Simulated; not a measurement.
Reaction (redistribution): `C=N[SiH2]N[SiH3]` + `CC[SiH](F)[SiH3]` → `F[SiH]([SiH3])C[SiH3]` + `C=N[SiH2]NC`

Computed with an electronic-structure code on PBE0-D4/def2-TZVP structures; ΔE is electronic, products minus reactants. CCSD(T)/CBS adds triple-zeta CCSD(T) − MP2 to the extrapolated MP2 energy (def2 sets, frozen cores). Functionals use def2-TZVPP. B3LYP here is the variant with VWN-RPA as its local correlation; programs differ in this. Each species was taken in one conformer, which may not be the lowest.

| level | ΔE (kJ/mol) | difference from CCSD(T)/CBS |
| --- | --- | --- |
| PBE-D4 | 68.7 | -11.0 |
| r2SCAN-D4 | 76.4 | -3.3 |
| PBE0-D4 | 72.3 | -7.4 |
| B3LYP-D4 | 76.9 | -2.8 |
| ωB97X-V | 75.8 | -3.9 |
| ωB97M-V | 76.6 | -3.1 |
| B2PLYP | 81.0 | 1.3 |
| r2SCAN | 76.8 | -2.9 |
| PBE0 | 73.9 | -5.8 |
| B3LYP | 79.7 | 0.0 |
| HF/def2-TZVPP | 88.9 | 9.2 |
| CCSD/def2-TZVPP | 80.6 | 0.9 |
| MP2/def2-QZVPP | 82.2 | 2.5 |
| SCS-MP2/def2-QZVPP | 83.5 | 3.8 |
| HF/CBS(def2) | 89.5 | 9.8 |
| CCSD/CBS(def2) | 81.4 | 1.7 |
| CCSD(T)/CBS | 79.7 | 0 |

Largest T1 diagnostic among the species: 0.012.

From PBE to PBE0 (25 % exact exchange), in def2-TZVPP and without D4, ΔE moves by +3.5 kJ/mol. In def2-TZVPP, CCSD(T) changes the Hartree–Fock value by −10.0 kJ/mol (the triples alone add −1.7 kJ/mol) and MP2 changes it by −7.3 kJ/mol.

CCSD(T)/CBS has its own doubt, a few kJ/mol and more with outer-core shells, so smaller differences from it don't rank the levels.

Wall times of runs on species here (13 to 14 atoms): PBE-D4/def2-TZVPP single point (4 runs), 2.1 to 3.6 s each on 2 to 4 threads, plus one NVIDIA H100 GPU for one of the runs; PBE0-D4/def2-TZVP vibrational analysis (2 runs), 3.5 to 4.4 min each on 4 threads. They ran on various AMD EPYC, Arm Neoverse and Intel Xeon processors. The hosts and some GPUs were shared with other jobs. The program was a development build.
